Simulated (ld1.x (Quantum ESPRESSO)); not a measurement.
## potassium: ultrasoft pseudisation with PBEsol, scalar-relativistic reference atom.

| Property | Result |
| --- | --- |
| Element | K |
| Generator | ld1.x (Quantum ESPRESSO) 7.5 |
| Type | ultrasoft |
| Functional | PBEsol |
| Relativity | scalar-relativistic |
| Frozen core | [Ar] |
| Valence charge | 1 |
| Reference configuration | 4s1 4p0 |
| Partial waves | 4s (bound): rcut 3.00, rcutus 4.00 bohr; 4s channel at 1.2 Ry: rcut 3.00, rcutus 4.00 bohr; 4p (bound, empty): rcut 2.50, rcutus 3.50 bohr; 4p channel at 0.9 Ry: rcut 2.50, rcutus 3.50 bohr; 3d channel at -0.15 Ry: rcut 2.75, rcutus 3.50 bohr; 3d channel at 1.9 Ry: rcut 2.75, rcutus 3.50 bohr; 4f channel at 0.2 Ry: rc 4.15 bohr |
| Local potential | the f channel |
| Core correction | Bessel-smoothed model core inside 2.20 bohr |
| Augmentation charge | built from norm-conserving waves at rcut, not smoothed further |

All-electron outer shells of the reference configuration (PBEsol, scalar-relativistic, ld1.x):

| shell | level (eV) | outermost node (bohr) | outermost maximum (bohr) |
| --- | --- | --- | --- |
| 3s | -35.27 | 0.48 | 1.08 |
| 3p | -18.80 | 0.45 | 1.15 |
| 4s | -2.30 | 1.59 | 4.23 |
| 4p | -0.79 | 1.88 | 5.71 |

(1) Does the generator finish with these settings?

Results:

(1) No. ld1.x (Quantum ESPRESSO) 7.5 stopped with "run_pseudo: Errors in PS-KS equation": the pseudo-atom solver did not find the valence states with the expected number of nodes, which is the usual sign of a ghost state. Before that it printed "Warning: n=1, l=0 expected 0 nodes, found 1".

Cost: the run behind this lasted 0.46 s of wall time on one thread (processor not recorded).
